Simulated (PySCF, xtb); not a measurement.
hexafluoroisopropanol (C3H2F6O), SMILES OC(C(F)(F)F)C(F)(F)F. One conformer was computed; it need not be the lowest.

Harmonic wavenumbers (cm⁻¹) from xtb with GFN2-xTB at its own minimum, in rising order: 28, 64, 123, 195, 220, 267, 301, 311, 333, 420, 462, 474, 490, 559, 609, 666, 818, 863, 1039, 1076, 1107, 1118, 1136, 1149, 1198, 1213, 1271, 1321, 2856, 3485.

Q: What does B3LYP-D3(BJ)/def2-SVP (PySCF) give at its own minimum? (An estimate is asked for; the answer gives what the named calculation found.)

A: 40, 89, 159, 232, 260, 295, 313, 333, 362, 467, 520, 540, 555, 617, 688, 744, 866, 904, 1127, 1174, 1196, 1224, 1254, 1268, 1317, 1332, 1397, 1460, 3021, 3822. Paired by order, the mean absolute difference is 80 cm⁻¹ and the zero-point energies are 36.0 and 39.4 kcal/mol.
